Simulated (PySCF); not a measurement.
## Substituent effects on chemical shifts

Parent skeleton `[SiH3:1][n:2]1[cH:3][cH:4][cH:5][cH:6]1`; one hydrogen on atom 4 is replaced by X. Hydrogens on one atom are averaged.

PySCF 2.14.0 with density-fitted response routines calculation with GFN2-xTB geometry and σ from GIAO-PBE0/pcSseg-1; non-relativistic, one averaged value for each set of equivalent atoms, no solvent model, single conformer.

Shifts are taken against calculated references (same method and geometry level): TMS for $^{29}$Si (349.16 ppm) and $^{13}$C (186.93 ppm) and $^{1}$H (31.72 ppm); NH3 for $^{15}$N (267.73 ppm).

Parent (X = H): Si1 -50.7, N2 162.5, C3 128.2, C4 118.2, C5 118.2, C6 128.2, H(Si1) 5.10, H(C3) 6.71, H(C5) 6.62 ppm. Effects are Δδ = δ(X) − δ(H), positive for deshielding.

**Question.** Give Δδ (ppm) for X = allyl, OCH3, SCH3, CH2SiH3, CH=NH, N(SiH3)2, CH2NH2.

**Answer.** 
```csv
X,SMILES,Si1,N2,C3,C4,C5,C6,H(Si1),H(C3),H(C5)
allyl,C=CCc1ccn([SiH3])c1,-0.5,-2.6,-3.1,+15.0,+1.7,+1.2,-0.04,-0.21,-0.13
OCH3,COc1ccn([SiH3])c1,+0.2,-17.3,-22.2,+41.0,-6.9,-1.4,-0.04,-0.86,-0.24
SCH3,CSc1ccn([SiH3])c1,-0.1,-2.5,-8.3,+12.9,-0.4,+0.9,-0.05,-0.73,-0.13
CH2SiH3,[SiH3]Cc1ccn([SiH3])c1,-1.0,-2.5,-3.4,+12.2,+1.3,+0.7,-0.05,-0.31,-0.17
CH=NH,[H]/N=C\c1ccn([SiH3])c1,+2.7,+5.9,-0.6,+13.0,+2.7,+0.1,+0.03,+0.31,+0.08
N(SiH3)2,[SiH3]N([SiH3])c1ccn([SiH3])c1,-0.1,-9.3,-16.7,+27.3,-9.0,+0.3,-0.01,-0.38,-0.27
CH2NH2,NCc1ccn([SiH3])c1,-0.4,-2.1,-2.6,+21.2,+0.9,+0.3,-0.03,-0.26,-0.04
```

**Question.** Which position responds most, and to which substituents?

**Answer.** C4: from +12.2 ppm with CH2SiH3 to +41.0 ppm with OCH3.

Experimental scales use liquid or dissolved standards, which lie at an offset from isolated NH3 (liquid NH3: subtract about 20 ppm). Unscaled 15N shifts of sp2 nitrogen come out 20 to 40 ppm too high even then.

Time and hardware: 8 timed runs behind this (PBE0/pcSseg-1 NMR shielding; inputs of 13 to 21 atoms) took 11 s to 1.7 min of wall time each (median 41 s), on one thread of Arm Neoverse N1 or Arm Neoverse V2 (where recorded). Some hosts were shared with other jobs.
